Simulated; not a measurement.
Geometry (Å), basis def2-TZVPD:
```xyz
2

In     0.00000     0.00000    -1.59217
I      0.00000     0.00000     1.47201
```

Output of a run of the program:

```
WARN dft: RAYON_NUM_THREADS=1 ignored (pool sized by the plan → 1); use --threads N
Functional definition: wB97X
integrals: 0.06 GiB planned
921 factors; their error is unknown
integrals: 0.09 GiB planned
245 factors; integrals over basis functions are off by at most 5.2e-5 eV
mean field: 0.75 GiB planned
mean field evaluation 1: about -13279.0751 eV, gradient 1.1e1 eV
mean field evaluation 2: about -13279.4605 eV, gradient 8.9e0 eV
mean field evaluation 4: about -13279.7278 eV, gradient 5.8e-1 eV
mean field evaluation 8: about -13279.9171 eV, gradient 3.0e-1 eV
mean field evaluation 16: about -13279.9175 eV, gradient 4.2e-4 eV
mean field -13279.91749069 eV, -488.0279663315 hartree, gradient 3.4e-5 eV, S^2 0.752359; 1 other end points of the search recorded, 0 dependent functions left out
reference -13279.91746528 eV, -488.0279653978 hartree; 24, 23 occupied and 91, 92 virtual orbitals, 921 factors
Total energy: -13279.91746528 eV, -488.0279653978 hartree
```

Write an input that produces this run.

This is not unique; one that fits is 
Input:
```yaml
crystal:
  periodic: [false, false, false]
  atoms:
    - {symbol: In, position_ang: [-0.00000000, -0.00000000, -1.59217154]}
    - {symbol: I, position_ang: [0.00000000, 0.00000000, 1.47200765]}
basis:
  gaussian:
    orbitals: def2-TZVPD
hamiltonian:
  xc: {name: wB97X}
total_charge: -1
magnetization: {spin_polarized: true, initial_magnetization: 1}
```
